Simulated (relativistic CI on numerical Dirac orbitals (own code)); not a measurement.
Radial Dirac CI calculation of Cn III.

Command:

```sh
python run_levels.py task.json out
```

Input:

```
atom Cn  Z=112  charge=2  electrons=110
nucleus A=285  rms_radius_fm=6.6787
hamiltonian dirac-coulomb  breit=on  qed=on  c_scale=1
orbitals kli  potential=per-configuration
slater_scale 1
correlation none
mixing on
grid step=0.0125 r_max=161.85
scf mixing=0.4 start=green max_iterations=150 tolerance=2e-08 node_fill=0.05
configurations
  [Rn] 5f14 6d9 7s
  [Rn] 5f14 6d10
  [Rn] 5f14 6d8 7s2
  [Rn] 5f14 6d9 7p
  [Rn] 5f14 6d7 7s2 7p
end
```

Output:

```
SCF 1: [Rn] 5f14 6d9 7s
 iter      energy (Ha)   residual   last orbital (Ha)
    1    -47238.742647   3.39e+00     -2.13510
    2    -47300.275328   1.53e+00     -1.33562
    3    -47306.997670   5.55e-01     -1.15673
    4    -47308.010493   2.10e-01     -1.21095
    5    -47308.124836   3.88e-02     -1.19330
    6    -47308.124149   2.12e-02     -1.18916
    7    -47308.128579   1.19e-02     -1.19770
    8    -47308.130780   3.34e-03     -1.20487
    9    -47308.130506   2.54e-03     -1.20688
   10    -47308.130429   1.67e-03     -1.20890
   11    -47308.130430   1.19e-03     -1.20990
   12    -47308.130438   2.25e-06     -1.21239
   13    -47308.130437   9.57e-07     -1.21239
   14    -47308.130437   1.56e-07     -1.21238
   15    -47308.130437   1.26e-08     -1.21238
SCF 2: [Rn] 5f14 6d10
 iter      energy (Ha)   residual   last orbital (Ha)
    1    -47237.525547   3.39e+00     -2.90695
    2    -47300.275838   1.53e+00     -1.44804
    3    -47306.996784   5.56e-01     -1.13828
    4    -47308.094859   1.48e-01     -1.18640
    5    -47308.132481   3.29e-02     -1.14346
    6    -47308.135615   1.44e-02     -1.12933
    7    -47308.141082   1.33e-02     -1.14146
    8    -47308.139499   2.78e-03     -1.13705
    9    -47308.139046   3.96e-05     -1.13568
   10    -47308.139036   8.25e-06     -1.13567
   11    -47308.139037   4.54e-07     -1.13568
   12    -47308.139037   1.53e-07     -1.13568
   13    -47308.139037   1.31e-09     -1.13568
SCF 3: [Rn] 5f14 6d8 7s2
 iter      energy (Ha)   residual   last orbital (Ha)
    1    -47239.872140   3.38e+00     -2.13510
    2    -47300.206215   1.53e+00     -1.35062
    3    -47306.957099   5.52e-01     -1.17312
    4    -47307.757541   3.20e-01     -1.22466
    5    -47308.065925   7.38e-02     -1.22410
    6    -47308.066595   1.78e-02     -1.20107
    7    -47308.069575   6.78e-03     -1.18530
    8    -47308.071154   5.87e-03     -1.18171
    9    -47308.071537   3.83e-03     -1.17632
   10    -47308.071340   1.86e-03     -1.17309
   11    -47308.071331   9.98e-04     -1.17134
   12    -47308.071320   1.21e-06     -1.16928
   13    -47308.071320   6.67e-07     -1.16928
   14    -47308.071320   2.89e-07     -1.16928
   15    -47308.071320   2.05e-08     -1.16928
   16    -47308.071320   4.54e-09     -1.16928
SCF 4: [Rn] 5f14 6d9 7p
 iter      energy (Ha)   residual   last orbital (Ha)
    1    -47238.752984   3.39e+00     -1.14556
    2    -47299.851633   1.53e+00     -0.74896
    3    -47306.569500   5.56e-01     -0.66389
    4    -47307.662135   1.40e-01     -0.66555
    5    -47307.690756   3.59e-02     -0.65542
    6    -47307.694044   1.29e-02     -0.65010
    7    -47307.698269   7.10e-03     -0.65212
    8    -47307.697103   2.60e-04     -0.65132
    9    -47307.697131   1.12e-04     -0.65122
   10    -47307.697108   7.78e-06     -0.65121
   11    -47307.697109   2.08e-06     -0.65121
   12    -47307.697108   8.33e-08     -0.65121
   13    -47307.697108   2.87e-09     -0.65121
SCF 5: [Rn] 5f14 6d7 7s2 7p
 iter      energy (Ha)   residual   last orbital (Ha)
    1    -47240.968481   3.37e+00     -1.14556
    2    -47299.686554   1.53e+00     -0.77824
    3    -47306.477916   5.50e-01     -0.70547
    4    -47307.546283   1.21e-01     -0.71922
    5    -47307.563376   3.28e-02     -0.71030
    6    -47307.565144   1.21e-02     -0.70598
    7    -47307.569620   6.91e-03     -0.70832
    8    -47307.568287   1.98e-04     -0.70745
    9    -47307.568310   6.33e-05     -0.70737
   10    -47307.568293   7.81e-06     -0.70737
   11    -47307.568294   1.08e-06     -0.70737
   12    -47307.568294   1.37e-08     -0.70737
orbital energies (Ha): 5f5/2 -3.7463  5f7/2 -3.5178  6s -5.9171  6p1/2 -4.5207  6p3/2 -2.9161  6d3/2 -1.3294  6d5/2 -1.2004  7s -1.2124
configuration averages (Ha): Dirac-Coulomb, Breit, QED
  6d9 7s                      -47308.130437   79.609850   56.679857
  6d10                        -47308.139037   79.608264   56.677037
  6d8 7s2                     -47308.071320   79.611530   56.682838
  6d9 7p                      -47307.697108   79.609417   56.677655
  6d7 7s2 7p                  -47307.568294   79.612933   56.683838
levels: no., configuration, term, J, E (cm-1), weight
   1 6d9 7s                 3D   3                0.0  1.00
   2 6d9 7s                 1D   2              647.6  0.34
   3 6d8 7s2                3F   4             1582.7  0.92
   4 6d10                   1S   0             3815.3  0.81
   5 6d9 7s                 3D   2            12233.7  0.52
   6 6d8 7s2                3F   3            24090.4  1.00
   7 6d9 7s                 3D   1            24490.3  1.00
   8 6d8 7s2                3P   2            29207.7  0.53
   9 6d8 7s2                3P   0            29223.0  0.66
  10 6d8 7s2                3F   2            35377.3  0.50
  11 6d8 7s2                3P   1            36645.0  1.00
  12 6d8 7s2                1G   4            38895.5  0.92
  13 6d8 7s2                1D   2            56957.9  0.46
  14 6d7 7s2 7p             5D*  4            58346.7  0.37
lowest total energy -47171.901184 Ha
end: converged
```

Against the reference input this run has: end of the grid at 161.85 bohr, nuclear radius 6.6787 fm. The reference run ends at -47190.316748 Ha with Breit and QED terms. With a changed speed of light or nuclear radius the levels are not those of the real ion, and the QED model is not rescaled.

With so few configurations and no correlation, terms lie too far apart (by 10 to 50 % or more near neutrality), their order can be wrong, and levels of other configurations are missing. Terms and fine structure of an open d or f shell near neutrality can be off by tens of per cent either way.
